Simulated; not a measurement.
The numbers below are computed, except where a source is named.
Br I, configuration [Ar] 3d10 4s2 4p5. Level of theory: Dirac Kohn-Sham, PBE, spin-unpolarised, spherical densities, finite nucleus; open shells fill j = l - 1/2 first; Fermi nuclear charge, rms radius 4.1629 fm (a radial shooting solver on a logarithmic mesh with Libxc functionals).

Spin-orbit splittings of the eigenvalues, e(l+1/2) - e(l-1/2), with zeta = 2 splitting/(2l+1) and mean radii in bohr:

shell  occ.  splitting (eV)  zeta (eV)  <r> j=l-1/2  <r> j=l+1/2
2p        6           47.50      31.67       0.1627       0.1666
3p        6           6.834      4.556       0.5570       0.5675
3d       10           1.085     0.4340       0.5880       0.5922
4p        5          0.4950     0.3300        2.074        2.124

The calculation behind this took 0.11 s of wall time on one thread (processor not recorded).
